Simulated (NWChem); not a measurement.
```json
[
 {"": "A", "SMILES": "O[Te]I", "formula": "HTeOI", "geometry optimised at": "PBE0/def2-SVP"},
 {"": "B", "SMILES": "F[SiH3]", "formula": "SiH3F", "geometry optimised at": "PBE-D3(BJ)/def2-SVP"},
 {"": "C", "SMILES": "[OH][Cd][SH]", "formula": "CdH2SO", "geometry optimised at": "PBE0/def2-SVP"},
 {"": "D", "SMILES": "[PH3]->[AuH]", "formula": "AuPH4", "geometry optimised at": "PBE0/def2-SVP"}
]
```

Question: Rank by lowest singlet excitation energy, lowest first, as NWChem gives it at PBE0/def2-SVPD, TDA; def2 core potentials past Kr. Flexible species stand in one conformer each, which need not be the lowest.

Answer: A (2.23 eV), C (4.55 eV), D (5.24 eV), B (7.96 eV)
